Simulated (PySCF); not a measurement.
Molecule: `F[SiH2]C#[C][GeH3]`, C₂H₅FGeSi.

Atom-mapped SMILES (the numbers label the heavy atoms): `[F:1][SiH2:2][C:3]#[C:4][GeH3:5]`. Hydrogens are named by the atom that carries them.

Geometry PBE0-D3(BJ)/def2-SVP throughout; GIAO in PySCF 2.14, gas phase, one conformer, non-relativistic; equivalent atoms averaged; functional PBE0.

Question: How do the absolute shieldings σ depend on the basis set? (ppm; last column core-seconds on shared hosts with different chips, so compare them loosely)

Answer: 
| basis set | functions | F1 | Si2 | C3 | C4 | Ge5 | H(Si2) | H(Ge5) | core-s |
| --- | --- | --- | --- | --- | --- | --- | --- | --- | --- |
| STO-3G | 47 | 536.7 | 562.1 | 146.0 | 149.9 | 2201.0 | 30.02 | 30.60 | 2.9 |
| pcSseg-0 | 75 | 440.6 | 400.1 | 76.7 | 74.4 | 1817.5 | 27.08 | 28.20 | 5.8 |
| 6-31G | 77 | 426.9 | 441.8 | 92.8 | 89.6 | 1898.5 | 27.28 | 28.13 | 5.5 |
| 6-31G* | 102 | 384.7 | 429.7 | 89.5 | 89.3 | 1737.2 | 26.68 | 27.46 | 7.1 |
| cc-pVDZ | 112 | 395.0 | 451.3 | 89.0 | 85.8 | 1790.7 | 26.28 | 26.98 | 8.6 |
| def2-SVP | 117 | 390.6 | 449.4 | 87.4 | 84.2 | 1740.5 | 26.36 | 27.05 | 7.5 |
| pcSseg-1 | 141 | 386.9 | 385.0 | 69.4 | 67.1 | 1609.0 | 26.25 | 26.97 | 20 |
| aug-cc-pVDZ | 177 | 400.4 | 441.5 | 88.9 | 85.8 | 1768.3 | 26.08 | 26.90 | 20 |
| def2-TZVP | 208 | 376.6 | 367.4 | 72.5 | 70.4 | 1637.1 | 26.17 | 27.01 | 19 |
| cc-pVTZ | 237 | 382.6 | 386.9 | 73.8 | 71.7 | 1675.5 | 26.17 | 26.97 | 29 |
| pcSseg-2 | 284 | 381.6 | 378.6 | 66.1 | 63.2 | 1608.5 | 26.16 | 26.94 | 56 |

Question: Which nucleus moves most, in ppm?

Answer: Ge5 (germanium bonded to C, 3 H): from 1608.5 ppm with pcSseg-2 to 2201.0 ppm with STO-3G. The smallest spread is 3.71 ppm, at H(Ge5). Proton shifts span only some 12 ppm, so a few tenths of a ppm matter as much there as several ppm in carbon.

Question: Taking the largest basis, pcSseg-2 (284 functions), as the yardstick, rank the others by their worst heavy-atom deviation.

Answer: pcSseg-1 6.5 ppm (141 functions), def2-TZVP 28.6 ppm (208 functions), cc-pVTZ 67.0 ppm (237 functions), 6-31G* 128.7 ppm (102 functions), def2-SVP 132.0 ppm (117 functions), aug-cc-pVDZ 159.8 ppm (177 functions), cc-pVDZ 182.2 ppm (112 functions), pcSseg-0 209.0 ppm (75 functions), 6-31G 290.0 ppm (77 functions), STO-3G 592.5 ppm (47 functions).

Relativistic effects, spin–orbit coupling among them, are left out; they matter for Ge and for the light atoms bonded to it.

A small basis that lands close on one nucleus may do so by chance; judge by the trend and by all nuclei.
